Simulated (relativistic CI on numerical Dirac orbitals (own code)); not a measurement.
# Rn LI: sensitivity of the levels to the model

Base calculation: Dirac-Coulomb-Breit CI, KLI orbitals optimised for each configuration, model QED, unscaled Slater integrals.

Configuration list (outside the closed core [Ar] 3d10): 4s²4p⁶, 4s²4p⁵4d, 4s²4p⁵4f, 4s4p⁶4d, 4s4p⁶4f, 4p⁶4d4f, 4s²4p⁵5s, 4s²4p⁵5p, 4s²4p⁵5d, 4s4p⁶5s, 4s²4p⁵5f, 4s4p⁶5p, 4s²4p⁵5g, 4s4p⁶5d, 4p⁶4f5s, 4s4p⁶5f, 4s²4p⁵6s, 4s²4p⁵6p, 4s4p⁶5g, 4s²4p⁵6d, 4s²4p⁵6f, 4p⁶4d², 4p⁵4d³, 4p⁵4d²4f, 4p⁵4d²5s, 4p⁵4d²5p, 4p⁶4f², 4p⁵4d4f², 4p⁵4f³, 4p⁵4f²5s, 4p⁵4f²5p, 4p⁶4d5s, 4p⁵4d4f5s, 4p⁵4d5s², 4p⁵4d5s5p. Double excitations out of closed p, d and f shells are left out; levels of such configurations are missing from the list, as are those of other unlisted configurations, and high levels can miss mixing partners. These lack a partner that the ground configuration has and come out too high: 4s²4p⁵5d, 4s²4p⁵5f, 4s²4p⁵5g, 4s²4p⁵6s, 4s²4p⁵6p.

Variants: (1) valence Slater integrals scaled by 0.9; (2) QED terms removed; (3) only the first 3 configurations. Shifts of the energy above 4s²4p⁶ ¹S0, in eV, for the lowest level and the first level of each name with at least 55 % of one term (blank where a level changes its place among those of its configuration and J or its character, or is not in the variant):

```
        Level     Base    Δ(1)    Δ(2)    Δ(3)
   4s²4p⁶ ¹S0    0.000   0.000   0.000   0.000
4s²4p⁵4d ³P°0  191.623  +1.211  +0.463  -0.174
4s²4p⁵4d ³P°1  198.357  +0.689  +0.459  -0.169
4s²4p⁵4d ³F°3  201.111  +0.279  +0.463  +0.094
4s²4p⁵4d ³F°4  239.664  +0.677  +0.363  +0.248
4s²4p⁵4d ³D°3  249.729  -0.357  +0.362  -0.140
4s²4p⁵4d ³F°2  406.560  +0.549  +0.339  +0.283
 4s²4p⁵4f ³D1  474.800  +1.523  +0.553  +3.835
 4s²4p⁵4f ³D2  482.232  +0.865  +0.510  +2.380
 4s²4p⁵4f ³G4  484.826  +0.198  +0.455  -0.061
 4s²4p⁵4f ³G5  494.099  +0.437  +0.412  -0.030
 4s²4p⁵4f ³F4  502.808  -0.430  +0.412  -0.132
 4s²4p⁵4f ¹D2  504.494  -0.713  +0.432  +0.382
  4s4p⁶4d ³D1  561.360  -0.312  +2.539
```

At this charge energies of transitions that change n are usually good to better than 1 %, and those within a shell (Δn = 0) to a few per cent.

Ionisation energy from the two ground configurations alone: base 2943.7 eV. The NIST ASD value (theoretical) is 2944 eV.

LS names give the leading component of a level, which can be under half, so a name can repeat, a term be missing and a line seem to break the LS rules.

Timing: 4 timed runs behind this needed 0.15 to 4.3 s of wall time each, on one thread of Arm Neoverse V1. The hosts were shared, so the times are rough.
